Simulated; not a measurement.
All-electron atom: Es2+ in [Rn] 5f11. Method: Dirac Kohn-Sham, exchange-only LDA, spin-unpolarised, spherical densities, finite nucleus; open shells fill j = l - 1/2 first; Fermi nuclear charge, rms radius 5.85 fm (estimated from 0.836 A^(1/3) + 0.57 fm); computed with a radial shooting solver on a logarithmic mesh with Libxc functionals. Some entries of the table are withheld. Estimate them.

orbital  occ.  eigenvalue (eV)  <r> (bohr)  <r^2> (bohr^2)
1s1/2       2        -138498.9     0.01221       0.0002118
2s1/2       2        -26626.86     0.05035        0.003079
2p1/2       2        -25787.98     0.04026        0.002078
2p3/2       4        -20244.90     0.05149        0.003234
3s1/2       2              (1)      0.1316         0.01999
3p1/2       2        -6489.748      0.1229         0.01778
3p3/2       4        -5188.370      0.1430         0.02381
3d3/2       4        -4563.827      0.1227         0.01769
3d5/2       6        -4311.602      0.1285         0.01927
4s1/2       2        -1833.142      0.2841         0.09131
4p1/2       2        -1649.948      0.2810         0.09005
4p3/2       4        -1298.080      0.3196          0.1160
4d3/2       4        -1006.954      0.3134             (2)
4d5/2       6        -944.1157      0.3245             (3)
4f5/2       6        -560.1017         (4)          0.1101
4f7/2       8        -542.7594         (5)          0.1138
5s1/2       2        -428.8113      0.5784          0.3744
5p1/2       2        -353.2807      0.5959          0.3992
5p3/2       4        -262.4413      0.6776          0.5158
5d3/2       4        -151.5650      0.7430          0.6274
5d5/2       6        -138.1146      0.7712          0.6761
6s1/2       2         -70.8205         (6)           1.838
6p1/2       2         -48.5190       1.430           2.304
6p3/2       4         -34.6885       1.707           3.289
5f5/2       6         -18.3879         (7)           1.594
5f7/2       5         -16.6042         (8)           1.737

Answer. 
(1) 3s1/2 eigenvalue (eV): -6883.169
(2) 4d3/2 <r^2> (bohr^2): 0.1132
(3) 4d5/2 <r^2> (bohr^2): 0.1211
(4) 4f5/2 <r> (bohr): 0.3077
(5) 4f7/2 <r> (bohr): 0.3130
(6) 6s1/2 <r> (bohr): 1.282
(7) 5f5/2 <r> (bohr): 1.134
(8) 5f7/2 <r> (bohr): 1.179

Time and hardware: the calculation behind this took 0.16 s (wall time) on one thread (processor not recorded).
